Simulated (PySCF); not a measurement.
Compound: (MeBe-mu-H)2, C₂H₈Be₂.
Bonds: Be1–C2, Be4–C5. Hydrogens: H3, H6 on Be1; H7, H8, H9 on C2; H3, H6 on Be4; H10, H11, H12 on C5.

Computed, not measured: PBE0-D3(BJ)/def2-SVP geometry optimisation, gas phase in PySCF 2.14.0.

**Question.** Give the optimised bond lengths and angles.

**Answer.** 
```csv
bond,length (pm)
"Be1–C2, Be4–C5",168.5
Be1–H3 and 3 like bonds,148.0
C2–H7 and 5 like bonds,110.5
```

Bonds in one row agree within 1 pm and their mean is given. A selection of angles:
```csv
angle,degrees
C2–Be1–H3,132.3
C2–Be1–H6,133.4
H3–Be1–H6,94.3
Be1–C2–H7,113.6
Be1–C2–H9,110.4
H7–C2–H8,107.6
H7–C2–H9,106.5
Be1–H3–Be4,85.7
```

Be1 (beryllium bonded to C and 2 H) is planar (angles 133.4°, 132.3° and 94.3°, sum 360.0°, 0.01 Å off the plane of its three neighbours). The 4 heavy atoms lie on one line within 0.05 Å.

No PBE0-D3(BJ)/def2-SVP frequencies stand behind this structure, so it isn't proved a minimum.

Run time: the PBE0-D3(BJ)/def2-SVP geometry optimisation behind this (12 atoms in its input) needed 11 s of wall time on one thread (processor not recorded).
